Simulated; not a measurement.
The gradient vanishes at this geometry of TaH4.

```xyz
5

Ta     0.0000     0.0000     0.0000
H      1.8598     0.0000     0.0000
H      0.0000     1.8598     0.0000
H     -1.8598     0.0000     0.0000
H      0.0000    -1.8598     0.0000
```
Charge 0, spin multiplicity 2.

Question: Is this stationary point a minimum or a saddle point for PBE0-D3(BJ)/def2-TZVP with def2 ECPs, unrestricted as run? Give the evidence from the Hessian.

Answer: Saddle of order 4, 1612i, 1280i, 1193i, 1193i cm⁻¹. Modes (cm⁻¹): 1612i, 1280i, 1193i, 1193i, 718, 1626, 1626, 1823, 1851. The lowest imaginary mode moves mainly H2, H3, H4, H5. Stepping along it and relaxing lowers the energy by 64.3 kcal/mol: the bonds are kept, in a shape that is tetrahedral (that point against this one: H–Ta 1.77 against 1.86 Å; sorted bond angles differing by up to 69°, perhaps another electronic state), and the point group is then D2d (minimum). The finite-difference Hessian keeps the D3 coordination weights fixed. At the final point <S²> = 0.76. Spin–orbit coupling is left out, which matters for heavy atoms. The multiplicity was held at 2; other spin states were not compared, and one may lie lower.
